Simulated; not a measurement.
Values are calculated unless marked as measured or tabulated.
Species: Mo. Configuration: [Kr] 4d5 5s1. Level of theory: scalar-relativistic Kohn-Sham, Wu-Cohen GGA, spin-unpolarised, spherical densities, point nucleus (a radial shooting solver on a logarithmic mesh with Libxc functionals).

Unscreened Slater integrals over Kohn-Sham orbitals (cm^-1).

\begin{tabular}{lr}
integral & value \\ \hline
F0(4d,4d) & 101360 \\
F2(4d,4d) & 48313 \\
F4(4d,4d) & 30816 \\
F0(4d,5s) & 67030 \\
G2(4d,5s) & 15972 \\
F0(4d,4p) & 122260 \\
F2(4d,4p) & 55849 \\
G1(4d,4p) & 67701 \\
G3(4d,4p) & 40780 \\
F0(4d,4s) & 126120 \\
G2(4d,4s) & 46942 \\
F0(5s,5s) & 55932 \\
F0(5s,4p) & 71539 \\
G1(5s,4p) & 4192.5 \\
F0(5s,4s) & 72181 \\
G0(5s,4s) & 2616.2 \\
F0(4p,4p) & 159840 \\
F2(4p,4p) & 83699 \\
F0(4p,4s) & 168280 \\
G1(4p,4s) & 113660 \\
F0(4s,4s) & 178350 \\
\end{tabular}

Derived for the open shells (J is the average intra-shell exchange parameter used in DFT+U). 4d: Racah B = F2/49 - 5 F4/441 = 636.6 cm^-1, C = 35 F4/441 = 2446 cm^-1, C/B = 3.84, F4/F2 = 0.638, J = (F2 + F4)/14 = 5652 cm^-1.

Time and hardware: the run behind this needed 0.15 s on one thread of Arm Neoverse N1. The host was shared, so the time is rough.
